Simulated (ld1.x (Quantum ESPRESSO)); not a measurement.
Building the ultrasoft potential for beryllium (BLYP, scalar-relativistic).

The input file (ld1.x (Quantum ESPRESSO) 7.5):

```
&input
   title='Be', zed=4., rel=1, dft='BLYP', iswitch=3,
   config='[He] 2s2 2p0',
   nld=2, rlderiv=4.45, eminld=-2.0, emaxld=5.0, deld=0.02
 /
 &inputp
   pseudotype=3, tm=.true., lloc=-1, rcloc=4.00,
   nlcc=.false.,
   which_augfun='PSQ', rmatch_augfun=1.80,
   file_pseudopw='Be.UPF', file_wfcaegen='ae.wfc', file_wfcncgen='nc.wfc', file_beta='beta', file_chi='chi', file_wfcusgen='us.wfc'
 /
4
2S  1  0   2.00   0.00  1.65  2.25  0.0
2S  1  0   0.00   0.50  1.65  2.25  0.0
2P  2  1   0.00   0.00  3.25  4.10  0.0
2P  2  1   0.00   0.25  3.25  4.10  0.0
 &test
   configts(1)='2s2 2p0'
 /
```

Command:

```bash
ld1.x < Be.in > Be.out
```

Resulting log (shortened: banner, matrices, multipoles, cross overlaps and the repeated all-electron block are left out):

```
Program LD1 v.7.5
     --------------------------- All-electron run ----------------------------

     Be
     scalar relativistic calculation

     atomic number is  4.00
     dft =BLYP   lsd =0 sic =0 latt =0  beta=0.20 tr2=1.0E-14
     Exchange-correlation= BLYP
                           (   1   3   1   3   0   0   0)
     mesh =1041 r(mesh) = 100.85720 a.u. xmin = -7.00 dx = 0.01250
     1 Ry =  13.60569312 eV, c = 137.03599908

     n l     nl                  e(Ry)          e(Ha)          e(eV)
     1 0     1S 1( 2.00)        -7.8338        -3.9169      -106.5844
     2 0     2S 1( 2.00)        -0.4019        -0.2010        -5.4682
     2 1     2P 1( 0.00)        -0.1417        -0.0709        -1.9283

     final scf error:  1.5E-15 reached in  19 iterations

     Etot =     -29.329156 Ry,     -14.664578 Ha,    -399.043494 eV

     Ekin =      29.216707 Ry,      14.608353 Ha,     397.513545 eV
     Encl =     -67.401384 Ry,     -33.700692 Ha,    -917.042545 eV
     Eh   =      14.363617 Ry,       7.181809 Ha,     195.426966 eV
     Exc  =      -5.508096 Ry,      -2.754048 Ha,     -74.941460 eV

     normalization and overlap integrals

     s(1S/1S) =  1.000000  <r> =   0.4209  <r2> =    0.2419  r(max) =   0.2661
     s(2S/2S) =  1.000000  <r> =   2.6046  <r2> =    8.1913  r(max) =   2.0162
     s(2P/2P) =  1.000000  <r> =   3.2552  <r2> =   13.6739  r(max) =   2.2563

     ------------------------ End of All-electron run ------------------------

     --------------------- Generating US pseudopotential ---------------------

      Generating local potential from pseudized AE potential:
      Matching radius rcloc =   4.0000

      Local pseudo, rcloc= 4.010 Estimated cut-off energy=     3.95 Ry
      Wfc-us  2S rcutus= 2.256  Estimated cut-off energy=     8.94 Ry
      Wfc-us  2S rcutus= 2.256  Estimated cut-off energy=    11.43 Ry
      Wfc-us  2P rcutus= 4.111  Estimated cut-off energy=     4.67 Ry
      Wfc-us  2P rcutus= 4.111  Estimated cut-off energy=     8.99 Ry

     Q pseudized with Bessel functions
     Expected ecutrho=      81.6706 due to l1=  1   l2=  1

     ------------------- End of pseudopotential generation -------------------

     Computing logarithmic derivative in   4.45923
     Message from routine run_pseudo:
     Warning: convergence not achieved
     Computing logarithmic derivative in   4.45923
     Computing the partial wave expansion
     R is outside the sphere for l=    0 j= 0.00
     R is outside the sphere for l=    0 j= 0.00
     R is outside the sphere for l=    1 j= 0.00
     R is outside the sphere for l=    1 j= 0.00

     ---------------------- Testing the pseudopotential ----------------------

     Be
     scalar relativistic calculation

     atomic number is  4.00   valence charge is  2.00
     dft =BLYP   lsd =0 sic =0 latt =0  beta=0.20 tr2=1.0E-14
     mesh =1041 r(mesh) = 100.85720 xmin = -7.00 dx = 0.01250

     n l     nl             e AE (Ry)        e PS (Ry)    De AE-PS (Ry)
     1 0     2S   1( 2.00)       -0.40190       -0.40190       -0.00000
     2 1     2P   1( 0.00)       -0.14173       -0.14173        0.00000

     eps = 9.5E-11  iter =201

     Etot =     -29.329156 Ry,     -14.664578 Ha,    -399.043494 eV
     Etotps =    -1.990101 Ry,      -0.995051 Ha,     -27.076706 eV

     Ekin =       0.696989 Ry,       0.348494 Ha,       9.483017 eV
     Encl =      -1.215762 Ry,      -0.607881 Ha,     -16.541282 eV
     Ehrt =       1.394338 Ry,       0.697169 Ha,      18.970932 eV
     Ecxc =      -0.750435 Ry,      -0.375218 Ha,     -10.210191 eV
     Epseu=      -2.115231 Ry,      -1.057615 Ha,     -28.779183 eV

     ---------------------- End of pseudopotential test ----------------------
```

Generation and configuration tests took about 2.2 s on one core of a shared server CPU.

Transferability test of the new file with ld1.x, input:

```
&input
   title='Be', zed=4., rel=1, dft='BLYP', iswitch=2,
   config='[He] 2s2 2p0'
 /
 &test
   file_pseudo='Be.UPF', nconf=6,
   configts(1)='2s2 2p0',
   configts(2)='2s1 2p0',
   configts(3)='2s1.5 2p0',
   configts(4)='2s1 2p1',
   configts(5)='2s0 2p1',
   configts(6)='2s0 2p2'
 /
```

```bash
ld1.x < Be.test.in > Be.test.out
```

Pseudopotential blocks of its output, shortened (energy terms left out; the distinct warnings before each block abridged to one line each):

```
     Warning: convergence not achieved
     ---------------------- Testing the pseudopotential ----------------------

     n l     nl             e AE (Ry)        e PS (Ry)    De AE-PS (Ry)
     1 0     2S   1( 2.00)       -0.40190       -0.40190       -0.00000
     2 1     2P   1( 0.00)       -0.14173       -0.14173        0.00000

     eps = 1.1E-11  iter =201

     Etot =     -29.329156 Ry,     -14.664578 Ha,    -399.043494 eV
     Etotps =    -1.990101 Ry,      -0.995051 Ha,     -27.076706 eV

     ---------------------- End of pseudopotential test ----------------------

          Warning: convergence not achieved
     ---------------------- Testing the pseudopotential ----------------------

     n l     nl             e AE (Ry)        e PS (Ry)    De AE-PS (Ry)
     1 0     2S   1( 1.00)       -1.00243       -0.99489       -0.00754  !
     2 1     2P   1( 0.00)       -0.71798       -0.71022       -0.00776  !

     eps = 3.0E-02  iter =201

     Etot =     -28.635408 Ry,     -14.317704 Ha,    -389.604580 eV
     Etotps =    -1.294642 Ry,      -0.647321 Ha,     -17.614498 eV
     dEtot_ae =       0.693747 Ry
     dEtot_ps =       0.695460 Ry,   Delta E=      -0.001712 Ry

     ---------------------- End of pseudopotential test ----------------------

          Warning: convergence not achieved
     ---------------------- Testing the pseudopotential ----------------------

     n l     nl             e AE (Ry)        e PS (Ry)    De AE-PS (Ry)
     1 0     2S   1( 1.50)       -0.68951       -0.68860       -0.00091
     2 1     2P   1( 0.00)       -0.41206       -0.41094       -0.00111

     eps = 1.2E-07  iter =201

     Etot =     -29.057543 Ry,     -14.528771 Ha,    -395.348011 eV
     Etotps =    -1.718627 Ry,      -0.859314 Ha,     -23.383113 eV
     dEtot_ae =       0.271613 Ry
     dEtot_ps =       0.271474 Ry,   Delta E=       0.000139 Ry

     ---------------------- End of pseudopotential test ----------------------

          Warning: convergence not achieved
     ---------------------- Testing the pseudopotential ----------------------

     n l     nl             e AE (Ry)        e PS (Ry)    De AE-PS (Ry)
     1 0     2S   1( 1.00)       -0.44241       -0.44111       -0.00131
     2 1     2P   1( 1.00)       -0.17823       -0.17898        0.00074

     eps = 4.3E-12  iter =201

     Etot =     -29.066853 Ry,     -14.533427 Ha,    -395.474688 eV
     Etotps =    -1.728742 Ry,      -0.864371 Ha,     -23.520739 eV
     dEtot_ae =       0.262302 Ry
     dEtot_ps =       0.261359 Ry,   Delta E=       0.000944 Ry

     ---------------------- End of pseudopotential test ----------------------

          ---------------------- Testing the pseudopotential ----------------------

     n l     nl             e AE (Ry)        e PS (Ry)    De AE-PS (Ry)
     1 0     2S   1( 0.00)       -1.00798       -1.00253       -0.00545  !
     2 1     2P   1( 1.00)       -0.72382       -0.72339       -0.00043

     eps = 6.2E-15  iter = 11

     Etot =     -28.351133 Ry,     -14.175566 Ha,    -385.736814 eV
     Etotps =    -1.015688 Ry,      -0.507844 Ha,     -13.819143 eV
     dEtot_ae =       0.978023 Ry
     dEtot_ps =       0.974413 Ry,   Delta E=       0.003610 Ry

     ---------------------- End of pseudopotential test ----------------------

          ---------------------- Testing the pseudopotential ----------------------

     n l     nl             e AE (Ry)        e PS (Ry)    De AE-PS (Ry)
     1 0     2S   1( 0.00)       -0.47278       -0.46860       -0.00418
     2 1     2P   1( 2.00)       -0.20593       -0.20608        0.00014

     eps = 9.1E-15  iter = 17

     Etot =     -28.801249 Ry,     -14.400625 Ha,    -391.860962 eV
     Etotps =    -1.466366 Ry,      -0.733183 Ha,     -19.950930 eV
     dEtot_ae =       0.527906 Ry
     dEtot_ps =       0.523735 Ry,   Delta E=       0.004171 Ry

     ---------------------- End of pseudopotential test ----------------------
```
